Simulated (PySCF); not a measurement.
Steps of a relaxation of Ce(CH3)3

Ce(CH3)3 (singlet in the valence; each metal's 4f electrons, 1 of them, lie in its core potential, out of spins and levels). PySCF 2.14.0, RKS B3LYP, Ce lcecp-1-SVP with ECP47, C def2-SVP, H def2-SVP; non-relativistic Hamiltonian with scalar-relativistic core potentials where named; density fitting; no spin-orbit coupling. Origin of the start: displaced along the imaginary mode. Columns: position (Å) and force (eV/Å). Energies are counted from the last step; some of the 16 steps are shown. Forces carry noise of the integration grid, about 0.01 to 0.03 eV/Å.

Run from Python with OMP_NUM_THREADS=2. Where DIIS fails, smearing, a level shift and second-order steps follow.
It took 2.4 min on 2 threads of Intel(R) Xeon(R) Platinum 8259CL CPU @ 2.50GHz (Skylake/Cascade Lake), on a shared host, from the converged density of the start.

```xyz
13
step 0  E = 0.222 eV
Ce    0.0000    0.0000   -0.0325     0.00    0.00   -0.16
C     2.5179   -0.0238    0.1055     0.30    0.17    0.01
H     2.9051    0.3655   -0.8815    -0.12   -0.17    0.40
H     2.9652    0.6598    0.8783    -0.16   -0.29   -0.32
H     2.9938   -1.0253    0.2500    -0.10    0.29   -0.04
C    -1.2383    2.1925    0.1055    -0.30    0.18    0.01
H    -1.7691    2.3331   -0.8815     0.21   -0.02    0.39
H    -2.0541    2.2380    0.8783     0.33    0.01   -0.32
H    -0.6089    3.1054    0.2500    -0.21   -0.23   -0.04
C    -1.2795   -2.1687    0.1055    -0.01   -0.34    0.01
H    -1.1360   -2.6986   -0.8815    -0.09    0.19    0.39
H    -0.9112   -2.8979    0.8783    -0.17    0.28   -0.32
H    -2.3849   -2.0800    0.2500     0.30   -0.06   -0.04
```

```xyz
13
step 5  E = 0.087 eV
Ce    0.0000    0.0000   -0.5244     0.00    0.00    0.11
C     2.4607   -0.0179    0.0914    -0.09    0.05   -0.04
H     3.0130    0.3057   -0.8246    -0.06   -0.03    0.06
H     2.7773    0.6960    0.8824    -0.08   -0.06   -0.06
H     2.8952   -1.0023    0.3671    -0.09    0.06    0.00
C    -1.2148    2.1400    0.0914     0.00   -0.10   -0.04
H    -1.7712    2.4565   -0.8246     0.06   -0.03    0.06
H    -1.9914    2.0572    0.8824     0.10   -0.04   -0.06
H    -0.5796    3.0085    0.3671     0.00   -0.11    0.00
C    -1.2458   -2.1221    0.0914     0.08    0.05   -0.04
H    -1.2418   -2.7622   -0.8246     0.00    0.06    0.06
H    -0.7859   -2.7532    0.8824    -0.01    0.10   -0.06
H    -2.3156   -2.0062    0.3671     0.10    0.05    0.00
```

```xyz
13
step 10  E = 0.014 eV
Ce    0.0000    0.0000   -0.8567     0.00    0.00    0.03
C     2.3051   -0.0008    0.0652     0.09   -0.02   -0.06
H     3.0026    0.2781   -0.7573     0.02   -0.01    0.07
H     2.4829    0.7219    0.8846    -0.02    0.02   -0.01
H     2.6332   -0.9933    0.4346    -0.02    0.02   -0.01
C    -1.1519    1.9966    0.0652    -0.02    0.09   -0.06
H    -1.7422    2.4612   -0.7573     0.00    0.02    0.07
H    -1.8667    1.7893    0.8846    -0.01   -0.02   -0.01
H    -0.4563    2.7770    0.4346    -0.01   -0.02   -0.01
C    -1.1532   -1.9959    0.0652    -0.07   -0.06   -0.06
H    -1.2604   -2.7394   -0.7573    -0.02   -0.01    0.07
H    -0.6162   -2.5113    0.8846     0.02    0.01   -0.01
H    -2.1768   -1.7837    0.4346     0.03    0.00   -0.01
```

Task: Where does the relaxation end?

Result: It converges at step 15 in C3:
```xyz
13
step 15  E = 0
Ce    0.0000    0.0000   -0.9391
C     2.2929    0.0009    0.0340
H     3.0858    0.2655   -0.6961
H     2.3752    0.7338    0.8609
H     2.5667   -0.9868    0.4557
C    -1.1473    1.9852    0.0340
H    -1.7728    2.5396   -0.6961
H    -1.8231    1.6901    0.8609
H    -0.4288    2.7162    0.4557
C    -1.1457   -1.9862    0.0340
H    -1.3130   -2.8051   -0.6961
H    -0.5522   -2.4239    0.8609
H    -2.1380   -1.7295    0.4557
```

Task: How did the contacts change?

Result: 
```tsv
contact	start (Å)	end (Å)
Ce1–C2 (CH3)	2.522	2.491
Ce1–C6 (CH3)	2.522	2.491
Ce1–C10 (CH3)	2.522	2.491
```


An lcecp potential fixes the number of 4f electrons, so in runs with it no electron can move into or out of that shell.
